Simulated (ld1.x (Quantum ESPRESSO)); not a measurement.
Pseudopotential generation for europium: TM, Wu–Cohen, scalar-relativistic.

| Quantity | Value |
| --- | --- |
| Element | europium (Eu) |
| Generator | ld1.x (Quantum ESPRESSO) 7.5 |
| Type | norm-conserving Troullier–Martins (Kleinman–Bylander form) |
| Functional | Wu–Cohen |
| Relativity | scalar-relativistic |
| Frozen core | [Kr] 4d10 4f6 |
| Valence charge | 11 |
| Reference configuration | 5s2 5p6 5d2 6s1 6p0 |
| Partial waves | 5p (bound): rc 2.65 bohr; 5d (bound): rc 3.75 bohr; 5s (bound): rc 1.65 bohr |
| Local potential | the s channel |
| Core correction | Bessel-smoothed model core inside 1.10 bohr |

Occupied shells without a wave of their own: 6s. They enter only through the test configuration that unscreens the potential, and ld1.x also counts them in the model core charge.

All-electron outer shells of the reference configuration (Wu–Cohen, scalar-relativistic, ld1.x):

| shell | level (eV) | outermost node (bohr) | outermost maximum (bohr) |
| --- | --- | --- | --- |
| 4d | -140.03 | 0.27 | 0.57 |
| 5s | -46.73 | 0.67 | 1.21 |
| 5p | -25.23 | 0.72 | 1.38 |
| 4f | -6.91 | – | 0.59 |
| 6s | -3.60 | 1.64 | 3.51 |
| 5d | -1.81 | 0.81 | 2.05 |
| 6p | -1.06 | 1.98 | 4.80 |

Estimate the cutoffs (Ry, on a coarse ladder) from which the occupation-weighted sum of valence levels, in a spherical-Bessel basis at the reference potential, stays within 10 and 1 mRy of its value at 400 Ry.

50 Ry and 90 Ry.

What does a ghost test show?

No extra level below or beside the all-electron valence levels (p, d, s, f tested).

Which valence shell sets the plane-wave cutoff?

5s: its level needs 70 Ry to come within 1 mRy, against 45 Ry for 6s.

Tests: 5s2 5p6 5d1 6s2 6p0; 5s2 5p6 5d1 6s1 6p0; 5s2 5p6 5d1 6s0 6p0; 5s2 5p5 5d1 6s2 6p0; 5s2 5p6 5d1 6s0 6p2; 5s2 5p6 5d2 6s0 6p0; 5s2 5p6 5d1 6s1.5 6p0. Which has the largest error in its energy relative to the reference configuration, and how large is it?

5s2 5p6 5d1 6s0 6p0, with -711 meV (all-electron minus pseudo) on +16.78 eV.

ld1.x takes every shell without a wave as core, so the model core holds the 6s electrons as well and exchange and correlation see them twice. This cancels in the reference configuration, but the file is broken for other ones, and its errors say nothing about a proper core correction.

The calculation behind this took 2.8 s of wall time on one thread (processor not recorded).
